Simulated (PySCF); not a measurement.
Input for PySCF:
```python
from pyscf import gto, scf, dft

mol = gto.M(
    atom='''
O     0.088811    1.416241   -0.023297
C     0.009630    0.141363    0.272582
H     0.011015    0.113569    1.397095
C    -1.320148   -0.544042   -0.118769
C     1.241097   -0.704773   -0.125896
H    -1.363614   -0.612812   -1.203309
H     1.269613   -0.778060   -1.210636
H    -2.162933    0.052623    0.219422
H     2.153726   -0.218269    0.207411
H    -1.381992   -1.540742    0.308007
H     1.180218   -1.701533    0.300877
''',
    basis='6-31g*',
    charge=0,
    spin=1,
    verbose=4,
)

mf = dft.UKS(mol)
mf.xc = 'blyp'
mf.grids.atom_grid = (99, 590)
mf.grids.prune = None
mf.kernel()
```

### Question
Give the HOMO energy at the level BLYP/6-31G* (PySCF).

### Answer
-5.12 eV

### Question
What is the computed <S^2> (BLYP/6-31G*)?

### Answer
0.752

### Question
Predict the dipole moment from BLYP/6-31G*.

### Answer
1.99 D

### Question
Estimate the number of basis functions that BLYP/6-31G* returns for this input.

### Answer
70

### Question
Estimate the total energy that BLYP/6-31G* returns for this input.

### Answer
-193.5858 Eh

These values belong to the state on which the SCF converged, which isn't shown to be the lowest.

### Question
Roughly what does it cost on one core?

### Answer
about 50 core-seconds (a rough figure).
